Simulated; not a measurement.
Program: an electronic-structure code.

The input (input.yaml):

```yaml
crystal:
  periodic: [false, false, false]
  atoms:
    - { symbol: C, position_ang: [-0.805697, 0.564524, -0.142262] }
    - { symbol: Si, position_ang: [-0.401976, -1.268844, 0.048975] }
    - { symbol: O, position_ang: [1.29429, -0.904987, 0.222029] }
    - { symbol: Si, position_ang: [1.053464, 0.814351, 0.062327] }
    - { symbol: H, position_ang: [-1.214767, 0.856545, -1.113135] }
    - { symbol: H, position_ang: [-1.427623, 0.993946, 0.647682] }
    - { symbol: H, position_ang: [-0.958256, -1.926025, 1.221401] }
    - { symbol: H, position_ang: [-0.681588, -2.10903, -1.105031] }
    - { symbol: H, position_ang: [1.472078, 1.552626, 1.243691] }
    - { symbol: H, position_ang: [1.753076, 1.375694, -1.082776] }
basis:
  gaussian: { orbitals: STO-3G }
hamiltonian:
  xc: r2scan
  dispersion: d4
neb:
  order_check: false
  images: 7
  f_tol: 0.05
  max_iterations: 8
  max_displacement: 0.02
  optimiser: fire
  final_atoms:
    - { symbol: H, position_ang: [1.77780709, -0.5608973, -1.03813188] }
    - { symbol: H, position_ang: [0.93306384, 1.28506972, 1.53766784] }
    - { symbol: H, position_ang: [-0.44056132, -1.84408693, -1.23018066] }
    - { symbol: H, position_ang: [-0.37574531, -1.7709411, 1.14541835] }
    - { symbol: H, position_ang: [-1.56203519, 0.97744173, 0.76687021] }
    - { symbol: H, position_ang: [-1.42317812, 1.00499202, -0.99884114] }
    - { symbol: Si, position_ang: [0.92691915, 1.50596292, 0.06158023] }
    - { symbol: O, position_ang: [1.42009737, -0.41460038, -0.10078831] }
    - { symbol: Si, position_ang: [-0.27511455, -0.98403576, -0.06837058] }
    - { symbol: C, position_ang: [-0.89825197, 0.74989507, -0.07232307] }
  initial_path: idpp
```

Command:

```bash
$ dft run input.yaml --threads 1 --pin off --max-ram 2048MiB --backend cpu --events-out ev --progress --plain --runs-dir out
```

Question: What happens when this is run?

Answer: The input was rejected before any iteration.

```
Error: 8 input errors — fix all and re-run
  1. invalid value for `neb.final_atoms`: atom 0 is H but atom 0 of crystal.atoms is C — the final endpoint must list the same atoms in the same order
  2. invalid value for `neb.final_atoms`: atom 1 is H but atom 1 of crystal.atoms is Si — the final endpoint must list the same atoms in the same order
  3. invalid value for `neb.final_atoms`: atom 2 is H but atom 2 of crystal.atoms is O — the final endpoint must list the same atoms in the same order
  4. invalid value for `neb.final_atoms`: atom 3 is H but atom 3 of crystal.atoms is Si — the final endpoint must list the same atoms in the same order
  5. invalid value for `neb.final_atoms`: atom 6 is Si but atom 6 of crystal.atoms is H — the final endpoint must list the same atoms in the same order
  6. invalid value for `neb.final_atoms`: atom 7 is O but atom 7 of crystal.atoms is H — the final endpoint must list the same atoms in the same order
  7. invalid value for `neb.final_atoms`: atom 8 is Si but atom 8 of crystal.atoms is H — the final endpoint must list the same atoms in the same order
  8. invalid value for `neb.final_atoms`: atom 9 is C but atom 9 of crystal.atoms is H — the final endpoint must list the same atoms in the same order
```

The r2SCAN-D4/STO-3G path search behind this (10 atoms in its input) lasted 0.03 s of wall time on one thread of Arm Neoverse V1. The host was shared, and the program was a development build.
